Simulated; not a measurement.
Reactions of `CC[SeH]`.

Gas-phase electronic energies from the program, PBE0-D4/def2-TZVP geometries. CBS: MP2 limit from def2 TZ/QZ plus the TZ coupled-cluster correction, frozen cores. This one scheme is used for every species, atoms too. No spin–orbit coupling; open shells (•) take unrestricted orbitals. Spin–orbit coupling would lower the free atoms: a little for F. def2 core potentials past Kr. For Hf, I, In, Se outer-core shells are correlated without core-valence functions, so the limit isn't a true one: a few kJ/mol of doubt a bond, and 10 to 20 or more in all where bonds break to atoms. Scalar relativity is left out up to krypton. One conformer a species, not always the lowest.

```json
{"reaction": "`CC[SeH]` + `CCC(C)C(=O)O` → `CCOC(=O)C(C)CC` + H₂Se", "CCSD/CBS(def2) (kJ/mol)": "27", "CCSD(T)/CBS(def2) (kJ/mol)": "27"}
{"reaction": "`CC[SeH]` + `N=C(O)[SiH3]` → `N=C(O)[SiH2][SeH]` + `CC`", "CCSD/CBS(def2) (kJ/mol)": "-92", "CCSD(T)/CBS(def2) (kJ/mol)": "-91"}
{"reaction": "`CC[SeH]` + NH₃ → `NC[SeH]` + CH₄", "CCSD/CBS(def2) (kJ/mol)": "37", "CCSD(T)/CBS(def2) (kJ/mol)": "37"}
{"reaction": "`CC[SeH]` + `[Cl][InH2]` → `[Cl][InH][SeH]` + `CC`", "CCSD/CBS(def2) (kJ/mol)": "-161", "CCSD(T)/CBS(def2) (kJ/mol)": "-161"}
{"reaction": "`CC[SeH]` + F• → `CC[Se]`• + H–F", "CCSD/CBS(def2) (kJ/mol)": "-237", "CCSD(T)/CBS(def2) (kJ/mol)": "-240"}
{"reaction": "`CC[SeH]` + `BO` → `BOCC` + H₂Se", "CCSD/CBS(def2) (kJ/mol)": "33", "CCSD(T)/CBS(def2) (kJ/mol)": "34"}
{"reaction": "`CC[SeH]` + `C[NH][Hf]([Cl])([O]C)[N](C)C` → `C[O][Hf]([Cl])([N](C)C)[N](C)C` + `C[SeH]`", "CCSD/CBS(def2) (kJ/mol)": "28", "CCSD(T)/CBS(def2) (kJ/mol)": "26"}
{"reaction": "`CC[SeH]` + CH₃OH → `COC[SeH]` + CH₄", "CCSD/CBS(def2) (kJ/mol)": "25", "CCSD(T)/CBS(def2) (kJ/mol)": "23"}
{"reaction": "`CC[SeH]` + `OC(Cl)I` → `COC(Cl)I` + `C[SeH]`", "CCSD/CBS(def2) (kJ/mol)": "51", "CCSD(T)/CBS(def2) (kJ/mol)": "52"}
{"reaction": "`CC[SeH]` + `BC=C` → `C=CB[SeH]` + `CC`", "CCSD/CBS(def2) (kJ/mol)": "-134", "CCSD(T)/CBS(def2) (kJ/mol)": "-136"}
```

Largest T1 diagnostic: 0.014, for `N=C(O)[SiH3]`.

Wall times of runs on species here (2 to 25 atoms): PBE0-D4/def2-TZVP relaxation (25 runs), 0.76 s to 5.1 min each on 2 to 5 threads, plus one NVIDIA H100 GPU for 4 of the runs; PBE0-D4/def2-TZVP vibrational analysis (19 runs), 1.2 s to 2.7 min each on 2 to 4 threads. They ran on various AMD EPYC, Arm Neoverse and Intel Xeon processors (where recorded). Some hosts and some GPUs were shared with other jobs. The program was a development build.
